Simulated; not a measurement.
Results of a calculation; reference values are marked as such.
Species: the gadolinium ion Gd6+. Configuration: [Xe] 4f3 6p1 (not the ground configuration). Code: a radial shooting solver on a logarithmic mesh with Libxc functionals. Model: scalar-relativistic Kohn-Sham, r2SCAN, spin-polarised, spherical densities, finite nucleus; open shells are filled with parallel spins first (spin-orbit coupling, left out, can overturn this in heavy ions); meta-GGA in the generalised Kohn-Sham scheme; Fermi nuclear charge, rms radius 5.1569 fm.

Radial electron density D(r) = 4 pi r^2 rho(r):

r (bohr),D(r) (e/bohr),spin D(r)
0.003417,26.56,0.000236
0.003946,32.01,0.000292
0.004593,38.54,0.000365
0.005305,45.37,0.000453
0.006176,53.10,0.000571
0.007132,60.63,0.000719
0.008237,67.97,0.000917
0.009589,74.98,0.00121
0.01107,80.37,0.00160
0.01289,84.14,0.00221
0.01489,85.51,0.00303
0.0172,84.71,0.00419
0.02002,81.97,0.00589
0.02312,78.61,0.00803
0.02691,75.94,0.0108
0.03108,75.95,0.0138
0.0359,79.72,0.0167
0.04179,87.93,0.0189
0.04826,98.24,0.0190
0.05618,108.4,0.0162
0.06489,113.6,0.0105
0.07494,111.9,0.00379
0.08724,103.3,0.000569
0.1007,92.85,0.00967
0.1164,85.98,0.0421
0.1355,86.98,0.117
0.1564,94.27,0.244
0.1821,100.6,0.459
0.2103,97.00,0.770
0.2429,81.65,1.22
0.2828,59.71,1.88
0.3266,44.36,2.67
0.3802,40.52,3.56
0.4391,45.02,4.26
0.5071,48.20,4.58
0.5903,43.62,4.43
0.6817,33.38,3.90
0.7936,22.56,3.17
0.9166,16.16,2.43
1.059,13.12,1.67
1.232,10.86,0.917
1.423,8.064,0.358
1.657,4.816,0.0933
1.913,2.488,0.170
2.21,1.274,0.404
2.572,0.7886,0.564
2.971,0.5557,0.511
3.459,0.3172,0.312
3.994,0.1347,0.134
4.613,0.03932,0.0393
5.37,0.006836,0.00684
6.202,0.0008135,0.000813

D(r) has 4 maxima, at r = 0.0151, 0.0675, 0.188, 0.507 bohr, and minima at 0.0289, 0.123, 0.368 bohr, inside which lie 1.93, 11.11, 29.11 electrons.

The run behind this took 0.28 s of wall time on one thread (processor not recorded).
